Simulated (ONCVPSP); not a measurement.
# neptunium, ONCV: configuration errors across variants

- Element: Np (Z = 93)
- Generator: ONCVPSP 4.0.1
- Type: optimised norm-conserving Vanderbilt (ONCV)
- Functional: PBEsol
- Relativity: scalar-relativistic
- Frozen core: [Rn]
- Valence charge: 7
- Reference configuration: 5f4 6d2 7s1
- Partial waves: 7s: rc 3.75 bohr, ncon 4, nbas 7, qcut 1.3 1/bohr, 2 projectors, debl 3.4 Ha; p scattering state at 0.19 Ha: rc 4.05 bohr, ncon 4, nbas 7, qcut 1.6 1/bohr, 2 projectors, debl 2.6 Ha; 6d: rc 3.35 bohr, ncon 3, nbas 7, qcut 5.3 1/bohr, 2 projectors, debl 0.5 Ha; 5f: rc 1.15 bohr, ncon 4, nbas 7, qcut 8.5 1/bohr, 2 projectors, debl 1.6 Ha
- Local potential: polynomial inside 1.05 bohr (lpopt 5, dvloc0 0 Ha)
- Core correction: polynomial model core, fcfact 0.15

In the p channel the program set the typed energies aside and used 0.050, 2.650 Ha.

All-electron excitation energies from the reference (eV): (1) 5f4 6d1 7s2 -2.119; (2) 5f4 6d1 7s1 4.737; (3) 5f4 6d1 7s0 16.974.

1 further variants failed, have other tests or another functional or relativity, and are left out.

A true bound ghost makes a file unfit for plane-wave use even where its test errors are small: the radial tests pick states by their node count and pass the ghost by.

Errors AE − PS in meV (a dash: test not solved or not reliable):

| change | (1) | (2) | (3) | bound ghosts | GHOST(+) flags above zero |
| --- | --- | --- | --- | --- | --- |
| base | +3.2 | -17 | -101 | s, p, f | s, p, d, f |
| f: qcut 7.6 | +3.3 | -17 | -101 | s, p, f | s, p, d |
| f: debl 0.4 | +3.2 | -17 | -101 | s, p, f | s, p, d, f |
| p: rc 4.28 | +3.2 | -17 | -101 | s, p, f | s, d, f |
| d: ncon 5, nbas 9 | +3.6 | -17 | -101 | s, p, f | s, p, d, f |

Problem. Give the same row for: all radii but the core radius scaled by about 1.29 (s 4.86, p 5.24, d 4.34, f 1.48 bohr); local potential polynomial inside 1.36 bohr (lpopt 5, dvloc0 0 Ha).

Solution. +27, -45, -206; bound ghosts: s, p; GHOST(+) flags above zero: p, d.

Time and hardware: 6 timed runs behind this took 8.7 to 9.8 s of wall time each (median 8.8 s), on one thread (processor not recorded).
